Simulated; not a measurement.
The gradient vanishes at this geometry of [BH3(NH2)]− (point group Cs).

```xyz
7

B     -0.6150     0.0000    -0.1249
N      0.9070     0.0000     0.1641
H      1.2947     0.0000     1.0980
H      1.6216     0.0000    -0.5543
H     -0.9948     1.0107    -0.7744
H     -1.2186     0.0000     0.9660
H     -0.9948    -1.0107    -0.7744
```
Charge -1, spin multiplicity 1.

Minimum or saddle, according to PBE/def2-TZVPD, restricted?

First-order saddle, 585i cm⁻¹. Harmonic wavenumbers (cm⁻¹): 585i, 93, 682, 867, 898, 1025, 1088, 1119, 1150, 1528, 2065, 2126 (the lowest ones). The lowest imaginary mode moves mainly H3, H4. Stepping along it and relaxing lowers the energy by 17.48 kJ/mol: the bonds are kept, in a shape that is tetrahedral (that point against this one: sorted bond angles differing by up to 14°; H–B–N–H torsions 57/64/177° against 0/61/119/180°), and the point group is then Cs (minimum).
